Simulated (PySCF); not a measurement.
Electronic structure of U⁸⁵⁺ (uranium, charge +85) at the UHF level

Configuration: [He] 2s2 2p3, high-spin 4S determinant. Computed with PySCF 2.14 in an even-tempered Gaussian basis (18 s from 75 bohr⁻², ratio 2.2; 13 p from 97 bohr⁻², ratio 2.2; 5 d from 360 bohr⁻², ratio 2.4; 5 f from 530 bohr⁻², ratio 2.4; 4 g from 800 bohr⁻², ratio 2.4), with scalar relativity by spin-free X2C-1e.

```json
{
 "Total energy": "-15151.539094 hartree",
 "One-electron energy": "-15623.4148 hartree",
 "Hartree (Coulomb) energy": "619.6590 hartree",
 "Exchange energy": "-147.7833 hartree",
 "⟨S²⟩": "3.7500",
 "⟨L²⟩": "0.000",
 "Sum of ⟨r⟩": "0.2872 bohr",
 "Sum of ⟨r²⟩": "0.01717 bohr²"
}
```

```csv
shell,electrons,mean orbital energy (eV),"rms radius, mean of both spins (bohr)"
1s α,1,-126831.4,0.0152
1s β,1,-126707.2,0.0152
2s α,1,-31301.0,0.0602
2s β,1,-31042.9,0.0602
2p α,3,-27857.2,0.0561
```

Spin-orbit coupling, which splits the p, d and f shells strongly at this Z, is absent. Spin-orbit coupling is strong in this species (close to jj coupling), so the high-spin LS determinant is a model state, not a physical level.

Densities and radii are taken from the X2C orbitals without a picture-change correction, which distorts them close to the nucleus.

Spin-orbit constants ζ (cm⁻¹) from the X2C one-electron operator on these orbitals: bare nucleus, nucleus screened by l(l+1)(2l+1)/3 electrons, and screened by the Breit-Pauli mean field of the electrons.

```tsv
shell	bare	screened nucleus	mean field
2p	19420000	19000000	18930000
```
